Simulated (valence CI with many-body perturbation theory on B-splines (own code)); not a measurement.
## Pa LXVIII: E2, M1 decay

Calculated by configuration interaction combined with many-body perturbation theory (CI+MBPT): six valence electrons over a frozen Dirac-Fock core [Ar], a basis of 7 s, 7 p, 8 d, 6 f, 4 g, 1 h functions for each j, with the one-electron correlation potential Σ1 (screened to all orders), the two-electron term Σ2, the three-electron term Σ3, Breit, model QED; selected single and double excitations, second order for the rest, scaled by the run's own slope (own B-spline code, finite nucleus).

The last digits are not significant, and no measured levels were compared; by estimate large intervals hold to a few tenths of a per cent, small ones and those within an open d or f shell to about a per cent. Core correlation moves these levels by up to 13000 cm⁻¹, and in measured spectra 5 to 20 % of such shifts remained as error; rates that hang on mixing are uncertain with them. Among the levels kept, up to 680 cm⁻¹ of a level comes from second order outside the variational space, and about a tenth of that is noise between levels of different J, which matters for small intervals. The list stops below the first excitations out of the core. Only levels of the ground parity were solved; by the run's estimate the other parity begins above the list, which can be wrong where configurations are misplaced.

Lines 1 to 24 of 24 in falling wavelength, among levels below 2760200 cm⁻¹, chosen from the decays that carry over 1 % of a level's rate. Wavelengths and rates use the calculated energies. Electric multipoles are in the length gauge with retardation, E1 and E2 with the static RPA response of the core. M1 uses the relativistic operator with retardation. Weak lines are less certain than strong ones. Lines between different terms over intervals too small for the method are left out, as are lines whose strength nearly cancels. The highest levels of a list are the least certain. Branching is blank where the lifetime is uncertain.

Levels are named by their leading jj configuration (3d3/2^4 stands for four electrons in 3d with j = 3/2), which in mixed levels can hold well under half, so a name can repeat and another be missing. Letters in brackets count levels of one name in rising energy.

| λ vac (nm) | Upper | Lower | Type | A (s⁻¹) | Branch % |
| --- | --- | --- | --- | --- | --- |
| 111.4 | (3d3/2^4 3d5/2^2) J=2 | (3d3/2^4 3d5/2^2) J=4 | E2 | 5.30e-02 | 100.0 |
| 47.65 | (3d3/2^3 3d5/2^3) J=0 | (3d3/2^3 3d5/2^3) J=1 [a] | M1 | 1.07e+05 |  |
| 46.39 | (3d3/2^4 3d5/2^2) J=0 | (3d3/2^4 3d5/2^2) J=2 | E2 | 1.63e+01 | 100.0 |
| 39.96 | (3d3/2^3 3d5/2^3) J=4 [b] | (3d3/2^3 3d5/2^3) J=5 | M1 | 1.74e+04 | 2.7 |
| 30.59 | (3d3/2^3 3d5/2^3) J=4 [b] | (3d3/2^3 3d5/2^3) J=4 [a] | M1 | 4.30e+04 | 6.6 |
| 28.56 | (3d3/2^3 3d5/2^3) J=2 [b] | (3d3/2^3 3d5/2^3) J=3 [a] | M1 | 8.73e+04 | 1.8 |
| 8.385 | (3d3/2^3 3d5/2^3) J=1 [a] | (3d3/2^4 3d5/2^2) J=0 | M1 | 1.14e+07 | 13.4 |
| 7.395 | (3d3/2^3 3d5/2^3) J=3 [a] | (3d3/2^4 3d5/2^2) J=2 | M1 | 1.92e+07 | 26.0 |
| 7.102 | (3d3/2^3 3d5/2^3) J=1 [a] | (3d3/2^4 3d5/2^2) J=2 | M1 | 7.37e+07 | 86.6 |
| 6.935 | (3d3/2^3 3d5/2^3) J=3 [a] | (3d3/2^4 3d5/2^2) J=4 | M1 | 5.47e+07 | 74.0 |
| 6.933 | (3d3/2^3 3d5/2^3) J=4 [a] | (3d3/2^4 3d5/2^2) J=4 | M1 | 6.33e+07 | 100.0 |
| 6.749 | (3d3/2^3 3d5/2^3) J=1 [b] | (3d3/2^4 3d5/2^2) J=0 | M1 | 2.90e+07 | 93.3 |
| 6.608 | (3d3/2^3 3d5/2^3) J=6 | (3d3/2^4 3d5/2^2) J=4 | E2 | 2.26e+03 | 100.0 |
| 6.604 | (3d3/2^3 3d5/2^3) J=2 [a] | (3d3/2^4 3d5/2^2) J=2 | M1 | 3.94e+07 | 99.9 |
| 6.583 | (3d3/2^3 3d5/2^3) J=5 | (3d3/2^4 3d5/2^2) J=4 | M1 | 1.34e+07 | 99.8 |
| 6.540 | (3d3/2^3 3d5/2^3) J=3 [b] | (3d3/2^4 3d5/2^2) J=2 | M1 | 6.33e+06 | 28.9 |
| 6.180 | (3d3/2^3 3d5/2^3) J=0 | (3d3/2^4 3d5/2^2) J=2 | E2 | 8.89e+04 |  |
| 6.177 | (3d3/2^3 3d5/2^3) J=3 [b] | (3d3/2^4 3d5/2^2) J=4 | M1 | 1.55e+07 | 70.8 |
| 5.892 | (3d3/2^3 3d5/2^3) J=1 [b] | (3d3/2^4 3d5/2^2) J=2 | M1 | 1.98e+06 | 6.4 |
| 5.878 | (3d3/2^3 3d5/2^3) J=3 [c] | (3d3/2^4 3d5/2^2) J=2 | M1 | 8.70e+06 | 57.3 |
| 5.874 | (3d3/2^3 3d5/2^3) J=2 [b] | (3d3/2^4 3d5/2^2) J=2 | M1 | 4.74e+06 | 96.5 |
| 5.652 | (3d3/2^3 3d5/2^3) J=4 [b] | (3d3/2^4 3d5/2^2) J=4 | M1 | 5.60e+05 | 86.1 |
| 5.652 | (3d3/2^3 3d5/2^3) J=4 [b] | (3d3/2^4 3d5/2^2) J=4 | E2 | 1.99e+04 | 3.1 |
| 5.584 | (3d3/2^3 3d5/2^3) J=3 [c] | (3d3/2^4 3d5/2^2) J=4 | M1 | 6.45e+06 | 42.5 |

Time and hardware: the calculation behind this took 3 min of wall time on one thread of Intel Xeon at 2.3 GHz. The host was shared, so the time is rough.
